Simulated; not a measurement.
`[OH][AlH][OH]` + `CO[SiH2]F` → `[OH][AlH][CH2]O[SiH2]F` + H₂O  (formal exchange of groups at the Al–O bond)

Program: an electronic-structure code. Geometries: PBE0-D4/def2-TZVP. ΔE: electronic, gas phase. CCSD(T)/CBS is the MP2 limit (def2-TZVPP, def2-QZVPP) plus CCSD(T) − MP2 in def2-TZVPP, frozen cores. This one scheme is used for every species. DFT in def2-TZVPP. B3LYP here is the variant with VWN-RPA as its local correlation; programs differ in this. Each species was taken in one conformer, which may not be the lowest.

Task: Is it downhill or uphill in electronic energy at CCSD(T)/CBS, and by how much? (Estimate.)

Result: the program gave: Uphill: ΔE = +38.5 kcal/mol.

Task: What do these levels give: PBE-D4, ωB97M-V, B2PLYP, PBE, r2SCAN, B3LYP? (An estimate is asked.)

Result: The calculation gave: PBE-D4 35.7, ωB97M-V 38.3, B2PLYP 40.8, PBE 37.0, r2SCAN 39.3, B3LYP 40.7 kcal/mol.

Largest T1 diagnostic among the species: 0.013.

In def2-TZVPP, CCSD(T) changes the Hartree–Fock value by −5.0 kcal/mol (the triples alone add −0.8 kcal/mol) and MP2 changes it by −3.9 kcal/mol. From PBE to PBE0 (25 % exact exchange), in def2-TZVPP and without D4, ΔE moves by +1.0 kcal/mol.

Wall times of runs on species here: PBE0-D4/def2-TZVP relaxation (4 runs), 0.8 to 45 s each. They ran on 2 to 4 threads of AMD EPYC 7R13 or Intel Xeon 6975P-C (where recorded), plus one NVIDIA H100 GPU for one of the runs. Some shared hosts and GPUs; development build.
